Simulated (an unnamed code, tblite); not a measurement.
M(CO)(OMe) with several metals: gap (eV) at several levels, gas phase, relaxed structures; the unnamed code, xTB through tblite. Core potentials for Ag, Au in the def2 sets, no spin–orbit coupling. Names give formal oxidation states. The structures are stationary points that may keep the symmetry of their start.

```
               species    state            geometry  GFN1-xTB  GFN2-xTB  PBE-D4/def2-SVP  PBE-D4/def2-TZVP  r2SCAN-D4/def2-TZVP  PBE0-D4/def2-SVP
Cu(CO)(OMe) (C2H3CuO2)  singlet     PBE-D4/def2-SVP      1.99      1.87             2.24              2.35                 2.65              4.11
Au(CO)(OMe) (C2H3AuO2)  singlet  r2SCAN-D4/def2-SVP      2.46      1.54             2.77              2.87                 3.24              4.79
Ag(CO)(OMe) (C2H3AgO2)  singlet   B3LYP-D4/def2-SVP      1.70      1.30             1.88              1.99                 2.27              3.76
```

Over the 3 species that have every level, the mean is 2.05 at GFN1-xTB, 1.57 at GFN2-xTB, 2.30 at PBE-D4/def2-SVP, 2.40 at PBE-D4/def2-TZVP, 2.72 at r2SCAN-D4/def2-TZVP, 4.22 at PBE0-D4/def2-SVP. Orbital gaps grow with the share of exact exchange and aren't one observable across functionals.
